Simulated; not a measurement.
Lr, 103 electrons, occupied as [Rn] 5f14 7s2 7p1 (the NIST ground configuration).

Calculated with a radial shooting solver on a logarithmic mesh with Libxc functionals: Dirac Kohn-Sham, HCTH/407, spin-unpolarised, spherical densities, finite nucleus; open shells are shared between the two j in proportion to 2j + 1; Fermi nuclear charge, rms radius 5.95 fm (estimated from 0.836 A^(1/3) + 0.57 fm).

Energy parts (hartree):
| part | energy |
|---|---|
| total | -37744.2959 |
| kinetic | 49657.8689 |
| electron-nucleus | -100632.8609 |
| Hartree | 13843.3683 |
| exchange-correlation | -612.6722 |

Orbitals (lengths in bohr, moments of r in powers of bohr):
| orbital | occ. | eigenvalue (hartree) | <r^2> |
|---|---|---|---|
| 1s1/2 | 2 | -5630.607 | 0.0001872 |
| 2s1/2 | 2 | -1100.710 | 0.002701 |
| 2p1/2 | 2 | -1067.979 | 0.001800 |
| 2p3/2 | 4 | -817.0542 | 0.002952 |
| 3s1/2 | 2 | -287.6607 | 0.01760 |
| 3p1/2 | 2 | -272.1432 | 0.01556 |
| 3p3/2 | 4 | -212.6208 | 0.02155 |
| 3d3/2 | 4 | -188.1942 | 0.01592 |
| 3d5/2 | 6 | -177.0189 | 0.01748 |
| 4s1/2 | 2 | -77.98819 | 0.07979 |
| 4p1/2 | 2 | -70.64447 | 0.07826 |
| 4p3/2 | 4 | -54.24936 | 0.1034 |
| 4d3/2 | 4 | -42.67792 | 0.09982 |
| 4d5/2 | 6 | -39.81603 | 0.1073 |
| 4f5/2 | 6 | -24.54504 | 0.09538 |
| 4f7/2 | 8 | -23.73470 | 0.09878 |
| 5s1/2 | 2 | -18.32532 | 0.3211 |
| 5p1/2 | 2 | -15.21676 | 0.3393 |
| 5p3/2 | 4 | -10.85143 | 0.4491 |
| 5d3/2 | 4 | -6.30372 | 0.5340 |
| 5d5/2 | 6 | -5.66370 | 0.5784 |
| 6s1/2 | 2 | -2.69842 | 1.539 |
| 6p1/2 | 2 | -1.74506 | 1.892 |
| 6p3/2 | 4 | -1.05774 | 2.807 |
| 5f5/2 | 6 | -0.60630 | 1.137 |
| 5f7/2 | 8 | -0.50721 | 1.225 |
| 7s1/2 | 2 | -0.24060 | 12.62 |
| 7p1/2 | 0.333333 | -0.10247 | 23.73 |
| 7p3/2 | 0.666667 | -0.06565 | 39.70 |

The highest occupied level is 7p3/2 at -1.786 eV. For comparison, the ionisation energy in NIST's Atomic Spectra Database is 4.96 eV (measured). In exact Kohn-Sham theory the highest level is minus the ionisation energy, but local and semilocal functionals leave it too shallow, through self-interaction and a potential that decays too fast; potentials with the right tail come closer. The electron density at the nucleus is 1.572e+07 e/bohr^3. Summed over all electrons, <r^2> = 106.5 bohr^2, which gives a Langevin (diamagnetic) susceptibility term of -84.4 x 10^-6 cm^3/mol.

Beside tabulated values, note that spin-unpolarised runs miss the spin-polarisation part of the exchange energy of open shells.

Run time: the calculation behind this took 0.22 s of wall time on one thread (processor not recorded).
